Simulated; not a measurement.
Reaction: I2 (SMILES II) → 2 I (doublet) (the I-I bond breaks)
Each species at its own B3LYP-D3(BJ)/def2-TZVP minimum.

Total energies in hartree. Open shells are spin-unrestricted; no spin-orbit coupling. Correlated methods leave the cores frozen (noble-gas shells, and filled d and f shells in the p block). Past Kr the def2 sets carry scalar-relativistic core potentials. Spin-orbit terms, left out, reach several kcal/mol per atom for Br and I, and more for heavier atoms.

```csv
species,HF/def2-TZVPP,CCSD(T)/def2-TZVPP,HF/def2-QZVPP,CCSD(T)/def2-QZVPP,CCSDT(Q)/def2-TZVPP
"1: I2 (molecular iodine, SMILES II)",-593.33907,-593.65251,-593.34289,-593.69855,-593.65412
2: I (doublet),-296.65857,-296.79430,-296.65973,-296.81374,-296.79495
```

**Question.** Work out the bond dissociation energy (enthalpy at 298 K, B3LYP-D3(BJ) rigid-rotor harmonic-oscillator terms) in kcal/mol: take Hartree-Fock from def2-QZVPP, extrapolate the CCSD(T) correlation energy as X^-3 (X = 3, 4), and add CCSDT(Q) - CCSD(T) in def2-TZVPP. The further terms named in the bracket sum to +0.00039 hartree. 1 hartree = 627.51 kcal/mol.

**Answer.** 
Species 1: correlation (64·(-0.35566) - 27·(-0.31344))/37 = -0.38647; step -0.00161; E1 = -593.34289 + (-0.38647) + (-0.00161) = -593.73097
Species 2: correlation (64·(-0.15401) - 27·(-0.13573))/37 = -0.16735; step -0.00065; E2 = -296.65973 + (-0.16735) + (-0.00065) = -296.82773
-1·E1 +2·E2 +0.00039 = 0.07590 hartree = 47.6 kcal/mol. From measured enthalpies of formation at 298 K: 36.1 kcal/mol (Active Thermochemical Tables 1.112 (ions: stationary electron), as tabulated in the package chemicals). The calculations leave out spin-orbit terms. The composite differs from it by +11.5 kcal/mol; core and spin-orbit terms are not in it. The gap is chiefly spin-orbit coupling: it lowers each open-shell iodine atom (to its ²P3/2 level) far more than closed-shell I2, so leaving it out makes the bond too strong.
